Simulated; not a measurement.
Reaction (substitution at a C–S bond): `C[S][Mg][SH]` + `NB(F)S` → `CSB(N)F` + `[SH][Mg][SH]`

Calculated with an electronic-structure code (gas phase, PBE0-D4/def2-TZVP geometries, no zero-point term in ΔE). CBS: MP2 limit from def2 TZ/QZ plus the TZ coupled-cluster correction, frozen cores. This one scheme is used for every species. DFT in def2-TZVPP. B3LYP here is the variant with VWN-RPA as its local correlation; programs differ in this. For Mg outer-core shells are correlated without core-valence functions, which leaves a few kJ/mol of doubt a bond. Each species was taken in one conformer, which may not be the lowest.

Is it downhill or uphill in electronic energy at CCSD(T)/CBS, and by how much? (An estimate is asked.)

The calculation gave: Downhill: ΔE = -0.22 eV.

What do these levels give: ωB97M-V, r2SCAN, PBE0, B3LYP, HF/def2-TZVPP, CCSD(T)/def2-TZVPP? (An estimate is asked.)

Computed: ωB97M-V -0.23, r2SCAN -0.23, PBE0 -0.21, B3LYP -0.20, HF/def2-TZVPP -0.21, CCSD(T)/def2-TZVPP -0.22 eV.

Largest T1 diagnostic among the species: 0.012.

Wall times of runs on species here (5 to 10 atoms): PBE0-D4/def2-TZVPP single point (4 runs), 1.1 to 3.3 s each; PBE0-D4/def2-TZVP relaxation (4 runs), 14 s to 1.9 min each. They ran on 2 to 4 threads of AMD EPYC 7R13 or Arm Neoverse V1. The hosts were shared with other jobs. The program was a development build.
